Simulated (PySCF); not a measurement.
Electrostatic solvation of a mixed set.

All values: CAM-B3LYP/def2-SVPD (PySCF, non-relativistic), each on one gas-phase PBE0-D3(BJ)/def2-SVP geometry that isn't relaxed in the solvent. The solvent is an IEF-PCM continuum (Bondi radii, 1.10 Å for H, scaled by 1.2). Only the electrostatic response of the medium enters.

Problem. Order them by E(solvent) − E(gas) in benzene (ε = 2.271), most negative first (kcal/mol).
A. `[CH3:1][CH2:2][CH2:3][O:4][S:5]([CH3:6])(=[O:7])=[O:8]` with C1–C2–C3–O4 -54°, C2–C3–O4–S5 -67°, C3–O4–S5–C6 -154° (propyl methanesulfonate)
B. `[CH2:1]=[CH:2]/[CH:3]=[CH:4]/[CH:5]1[CH2:6][CH2:7][CH2:8]1` with C1–C2–C3–C4 180°, C3–C4–C5–C6 130°, C4–C5–C6–C7 142°, C5–C6–C7–C8 -20°, C6–C7–C8–C5 20°, C4–C5–C8–C7 -142°
C. `C#CC(=C)C(C)(C)C`
D. `[CH3:1][C:2]([CH3:3])([CH3:4])[S:5](=[O:6])(=[O:7])[OH:8]` with C2–S5–O8–H 112°
E. `[cH:1]1[cH:2][s:3][c:4](-[c:5]2[cH:6][n:7][o:8][cH:9]2)[cH:10]1` with S3–C4–C5–C6 -179°

Solution. D (-4.6), A (-4.1), E (-3.1), C (-1.4), B (-1.0).

```
            SMILES  charge  ΔE (kcal/mol)  polarisation term (kcal/mol)  HOMO shift (eV)  dipole gas (D)  dipole solvent (D)  atoms  lowest singlet, gas (eV)  lowest singlet, solvent (eV)
CC(C)(C)S(=O)(=O)O       0           -4.6                          -4.9             0.00            4.23                4.81     18                      7.95                          8.11
    CCCOS(C)(=O)=O       0           -4.1                          -4.4            -0.04            3.10                3.53     18                      8.02                          8.08
 c1csc(-c2cnoc2)c1       0           -3.1                          -3.3            +0.08            3.31                3.79     15                      4.73                          4.64
  C#CC(=C)C(C)(C)C       0           -1.4                          -1.4            -0.01            0.50                0.63     20                      5.57                          5.57
    C=C/C=C/C1CCC1       0           -1.0                          -1.1            +0.02            0.60                0.70     20                      5.62                          5.36
```

The polarisation term is half the interaction of the solute with the induced surface charges. Singlets are vertical TDDFT energies (frozen core, non-equilibrium response), the lowest in each medium.

Cost: 10 timed runs behind this (TDDFT CAM-B3LYP/def2-SVPD; inputs of 15 to 20 atoms) took 60 s to 12 min of wall time each (median 2 min), on one thread of Arm Neoverse N1 (where recorded). Some hosts were shared with other jobs.
